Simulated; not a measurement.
`C=CCCS` + `O[SiH2][SiH3]` → `C=CO[SiH2][SiH3]` + `CCS`  (substitution at a C–C bond)

Gas-phase electronic energies from the program, PBE0-D4/def2-TZVP geometries. CCSD(T)/CBS is the MP2 limit (def2-TZVPP, def2-QZVPP) plus CCSD(T) − MP2 in def2-TZVPP, frozen cores. Functionals use def2-TZVPP. Each species was taken in one conformer, which may not be the lowest.

Question: Is it downhill or uphill in electronic energy at CCSD(T)/CBS, and by how much? (An estimate is asked.)

Answer: Computed: Uphill: ΔE = +7.9 kcal/mol.

Question: What do these levels give: PBE0-D4, ωB97M-V, B2PLYP, PBE0, SCS-MP2/def2-TZVPP, CCSD/def2-TZVPP? (Estimate.)

Answer: Computed: PBE0-D4 6.1, ωB97M-V 6.5, B2PLYP 5.3, PBE0 5.5, SCS-MP2/def2-TZVPP 7.3, CCSD/def2-TZVPP 7.0 kcal/mol.

Largest T1 diagnostic among the species: 0.013.

The D4 term adds +1.1 kcal/mol with B3LYP and +0.6 kcal/mol with PBE0; it sums over pairs of atoms, weighted by their polarisabilities, and B3LYP, whose exchange is more repulsive, gets the larger term. From PBE to PBE0 (25 % exact exchange), in def2-TZVPP and without D4, ΔE moves by +0.9 kcal/mol. In def2-TZVPP, CCSD(T) changes the Hartree–Fock value by +3.6 kcal/mol (the triples alone add +0.2 kcal/mol) and MP2 changes it by +4.9 kcal/mol.

B3LYP here is the variant with VWN-RPA as its local correlation; programs differ in this.

Wall times of runs on species here (9 to 13 atoms): PBE0-D4/def2-TZVPP single point (4 runs), 1.6 to 3.9 s each on 2 to 4 threads; CCSD(T)/def2-TZVPP single point (4 runs), 2.4 s to 4.1 min each on 2 to 4 threads, plus one NVIDIA H100 GPU for one of the runs. They ran on various AMD EPYC, Arm Neoverse and Intel Xeon processors. The hosts and some GPUs were shared with other jobs. The program was a development build.
